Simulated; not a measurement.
```yaml
crystal:
  periodic: [false, false, false]
  atoms:
    - {symbol: C, position_ang: [0.696609, 8.987326, -0.830296]}
    - {symbol: C, position_ang: [-0.725201, 8.985035, -0.832692]}
    - {symbol: C, position_ang: [-1.422425, 7.800681, -0.649469]}
    - {symbol: C, position_ang: [-0.738040, 6.563678, -0.458919]}
    - {symbol: C, position_ang: [-1.446756, 5.340954, -0.277539]}
    - {symbol: C, position_ang: [-0.722304, 4.173784, -0.102475]}
    - {symbol: C, position_ang: [0.707089, 4.176086, -0.101292]}
    - {symbol: C, position_ang: [1.428309, 5.345474, -0.274417]}
    - {symbol: C, position_ang: [0.716179, 6.566127, -0.456799]}
    - {symbol: C, position_ang: [1.397141, 7.805148, -0.645728]}
    - {symbol: C, position_ang: [1.118457, 2.786517, 0.094738]}
    - {symbol: N, position_ang: [2.387766, 2.399070, 0.137304]}
    - {symbol: C, position_ang: [2.774610, 1.129186, 0.196439]}
    - {symbol: N, position_ang: [1.975508, 0.003473, 0.166764]}
    - {symbol: C, position_ang: [2.779005, -1.120153, 0.193221]}
    - {symbol: N, position_ang: [2.395422, -2.390422, 0.131706]}
    - {symbol: C, position_ang: [1.127504, -2.782567, 0.089437]}
    - {symbol: N, position_ang: [0.002201, -1.992540, 0.204428]}
    - {symbol: C, position_ang: [-1.120438, -2.786643, 0.088329]}
    - {symbol: N, position_ang: [-2.389395, -2.398248, 0.130320]}
    - {symbol: C, position_ang: [-2.776897, -1.129082, 0.192448]}
    - {symbol: N, position_ang: [-1.977356, -0.002850, 0.166841]}
    - {symbol: C, position_ang: [-2.780201, 1.120114, 0.195546]}
    - {symbol: N, position_ang: [-2.397388, 2.391256, 0.135929]}
    - {symbol: C, position_ang: [-1.129364, 2.782857, 0.093782]}
    - {symbol: N, position_ang: [-0.004216, 1.992607, 0.207987]}
    - {symbol: C, position_ang: [-4.182274, 0.707959, 0.257853]}
    - {symbol: C, position_ang: [-5.364473, 1.429145, 0.290015]}
    - {symbol: C, position_ang: [-6.598290, 0.716732, 0.326633]}
    - {symbol: C, position_ang: [-7.851595, 1.397639, 0.364714]}
    - {symbol: C, position_ang: [-9.047833, 0.696710, 0.396946]}
    - {symbol: C, position_ang: [-9.045706, -0.725072, 0.393433]}
    - {symbol: C, position_ang: [-7.847323, -1.422218, 0.357926]}
    - {symbol: C, position_ang: [-6.596103, -0.737406, 0.323373]}
    - {symbol: C, position_ang: [-5.360143, -1.445980, 0.284132]}
    - {symbol: C, position_ang: [-4.180060, -0.721189, 0.255273]}
    - {symbol: C, position_ang: [-0.708635, -4.175884, -0.108634]}
    - {symbol: C, position_ang: [-1.428619, -5.346197, -0.281694]}
    - {symbol: C, position_ang: [-0.715424, -6.566670, -0.460250]}
    - {symbol: C, position_ang: [-1.395418, -7.806643, -0.647012]}
    - {symbol: C, position_ang: [-0.693919, -8.989088, -0.825397]}
    - {symbol: C, position_ang: [0.727935, -8.986369, -0.822725]}
    - {symbol: C, position_ang: [1.424288, -7.801066, -0.643125]}
    - {symbol: C, position_ang: [0.738828, -6.563898, -0.458389]}
    - {symbol: Xx, position_ang: [1.446352, -5.340279, -0.279073]}
    - {symbol: C, position_ang: [0.720859, -4.173220, -0.107673]}
    - {symbol: C, position_ang: [4.180741, -0.707348, 0.255717]}
    - {symbol: C, position_ang: [5.363335, -1.428089, 0.284511]}
    - {symbol: C, position_ang: [6.596842, -0.715247, 0.322687]}
    - {symbol: C, position_ang: [7.850529, -1.395599, 0.356249]}
    - {symbol: C, position_ang: [9.046362, -0.694110, 0.391347]}
    - {symbol: C, position_ang: [9.043513, 0.727676, 0.395123]}
    - {symbol: C, position_ang: [7.844821, 1.424332, 0.363049]}
    - {symbol: C, position_ang: [6.593954, 0.738929, 0.325970]}
    - {symbol: C, position_ang: [5.357648, 1.446981, 0.290045]}
    - {symbol: C, position_ang: [4.177953, 0.721704, 0.258102]}
    - {symbol: H, position_ang: [1.240524, 9.933160, -0.975114]}
    - {symbol: H, position_ang: [-1.271900, 9.928869, -0.980007]}
    - {symbol: H, position_ang: [-2.523540, 7.796522, -0.650433]}
    - {symbol: H, position_ang: [-2.547022, 5.324729, -0.277740]}
    - {symbol: H, position_ang: [2.528612, 5.332520, -0.272665]}
    - {symbol: H, position_ang: [2.498274, 7.803831, -0.644627]}
    - {symbol: H, position_ang: [-5.351737, 2.529437, 0.286583]}
    - {symbol: H, position_ang: [-7.850886, 2.498791, 0.367317]}
    - {symbol: H, position_ang: [-10.004813, 1.240461, 0.425486]}
    - {symbol: H, position_ang: [-10.001075, -1.271639, 0.418825]}
    - {symbol: H, position_ang: [-7.843034, -2.523360, 0.355018]}
    - {symbol: H, position_ang: [-5.344197, -2.546216, 0.276026]}
    - {symbol: H, position_ang: [-2.528938, -5.334540, -0.281068]}
    - {symbol: H, position_ang: [-2.496549, -7.806366, -0.647584]}
    - {symbol: H, position_ang: [-1.237152, -9.935553, -0.968210]}
    - {symbol: H, position_ang: [1.274987, -9.930640, -0.965082]}
    - {symbol: H, position_ang: [2.525391, -7.795722, -0.641361]}
    - {symbol: H, position_ang: [2.546615, -5.322461, -0.276412]}
    - {symbol: H, position_ang: [5.350805, -2.528359, 0.275565]}
    - {symbol: H, position_ang: [7.850220, -2.496732, 0.353771]}
    - {symbol: H, position_ang: [10.003704, -1.237243, 0.416181]}
    - {symbol: H, position_ang: [9.998680, 1.274662, 0.422287]}
    - {symbol: H, position_ang: [7.839974, 2.525469, 0.365640]}
    - {symbol: H, position_ang: [5.341213, 2.547198, 0.285078]}
    - {symbol: Fe, position_ang: [-0.000542, -0.000771, 0.742787]}
    - {symbol: Cl, position_ang: [0.001423, 0.000950, 2.938116]}
basis:
  gaussian: {orbitals: cc-pVDZ, fitting: {mean_field: def2-universal-jkfit}}
magnetization: {spin_polarized: true, initial_magnetization: 5}
hamiltonian: {xc: {name: r2SCAN50}}
```

```sh
$ dft run in.yaml --threads 11 --pin off --events-out ev --progress --plain --max-ram 174080MiB --backend cuda --devices 0, --max-vram 75GiB
```

Shortened log:

```
Error: YAML parse error: error: line 48 column 16: `Xx` is not an element symbol (H … Og, case-exact)
46 |     - {symbol: C, position_ang: [1.424288, -7.801066, -0.643125]}
47 |     - {symbol: C, position_ang: [0.738828, -6.563898, -0.458389]}
48 |     - {symbol: Xx, position_ang: [1.446352, -5.340279, -0.279073]}
49 |     - {symbol: C, position_ang: [0.720859, -4.173220, -0.107673]}
50 |     - {symbol: C, position_ang: [4.180741, -0.707348, 0.255717]}
```

(1) What is wrong with this run?

Results:

(1) An element symbol is wrong. The input was rejected before any iteration.

Run time: the calculation behind this (82 atoms in its input) lasted 0.05 s of wall time on one NVIDIA H100 GPU, with 11 threads of AMD EPYC 7R13. The host was shared, so the time is rough. The program was a development build.
